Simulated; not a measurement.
Reactions of CH6INSi (`C[SiH](N)I`).

Program: an electronic-structure code. Geometries: PBE0-D4/def2-TZVP. ΔE: electronic, gas phase. CCSD(T)/CBS is the MP2 limit (def2-TZVPP, def2-QZVPP) plus CCSD(T) − MP2 in def2-TZVPP, frozen cores. This one scheme is used for every species, atoms too. Functionals use def2-TZVPP. Open shells (•) are unrestricted, without spin–orbit coupling. Spin–orbit coupling would lower the free atoms: strongly for I. def2 core potentials past Kr. For I, Te outer-core shells are correlated without core-valence functions, so the limit isn't a true one: a few kJ/mol of doubt a bond, and 10 to 20 or more in all where bonds break to atoms. One conformer a species, not always the lowest.

| reaction | MP2/CBS(def2) (kJ/mol) | PBE-D4 (kJ/mol) | PBE0-D4 (kJ/mol) |
| --- | --- | --- | --- |
| `C[SiH](N)I` + `BC` → `CB[SiH](C)N` + HI | 150 | 122 | 127 |
| `C[SiH](N)I` → HI + `C[Si]N` | 291 | 256 | 273 |
| `C[SiH](N)I` + `N#CN` → `C[SiH](N)NC#N` + HI | 33 | 32 | 31 |
| `C[SiH](N)I` + H₂S → `N[SiH](S)I` + CH₄ | -67 | -65 | -64 |
| `C[SiH](N)I` + H₂Te → `C[SiH](N)[TeH]` + HI | 39 | 36 | 37 |
| `C[SiH](N)I` + NH₃ → `C[SiH](N)N` + HI | 54 | 50 | 49 |
| `C[SiH](N)I` + HCl → `C[SiH](N)Cl` + HI | -6 | -11 | -11 |
| `C[SiH](N)I` + `C=N` → `C[SiH](I)C=N` + NH₃ | 64 | 58 | 61 |
| `C[SiH](N)I` → I• + `C[SiH]N`• | 403 | 360 | 361 |
| `C[SiH](N)I` + H₂O → `C[SiH](N)O` + HI | 9 | 4 | 4 |

(1) Give the CCSD(T)/CBS values in the same order. (Best estimate.)

Largest T1 diagnostic: 0.014, for `N#CN`.

Answers

(1) The program gave: 133, 266, 26, -61, 37, 45, -11, 63, 380, -1 kJ/mol.

Wall-clock times of runs on species here (2 to 15 atoms): PBE-D4/def2-TZVPP single point (21 runs), 0.2 to 4.4 s each on 2 to 4 threads; PBE0-D4/def2-TZVP vibrational analysis (19 runs), 0.8 s to 4.3 min each on 2 to 4 threads, plus one NVIDIA H100 GPU for one of the runs. They ran on various AMD EPYC, Arm Neoverse and Intel Xeon processors (where recorded). Some hosts and some GPUs were shared, so the times are rough. The program was a development build.
